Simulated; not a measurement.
Breaking the Br1–H2 bond in HBr (multiplicity 1 held). Energies count from the point at 1.425 Å.


R- and RO- levels are restricted; in cc, def2 and unpolarised 6-31G sets they are followed outwards from rest. Unrestricted levels (U-) break spin symmetry where that is lower. Curves can end on different states.

Correlated levels freeze the cores. Filled d and f shells under p-block atoms count as core.

The values were computed with an electronic-structure code (Gaussian orbitals).

### Question
One of these levels gives 271.4 kJ/mol for the energy at R = 5.699 Å. Which one is it?
(A) U-HF/cc-pVTZ
(B) R-CCSD(T)/cc-pVTZ
(C) U-PBE/cc-pVTZ

### Answer
A, U-HF/cc-pVTZ. The others give 388.7 (U-PBE/cc-pVTZ), 332.6 (R-CCSD(T)/cc-pVTZ). Restricted coupled cluster breaks down this far out, here falling below U-CCSD(T) in the same basis, so the R-CCSD(T) value is a failure of the method and not the bond's true energy.

Doubts at one or more of the structures used: a spin-contaminated determinant (U-HF/cc-pVTZ, U-PBE/cc-pVTZ); other coupled-cluster roots lie near (R-CCSD(T)/cc-pVTZ); T1 above 0.05 (R-CCSD(T)/cc-pVTZ); a restricted determinant that unrestricted orbitals would lower (R-CCSD(T)/cc-pVTZ).

The program is a code for electronic structure.
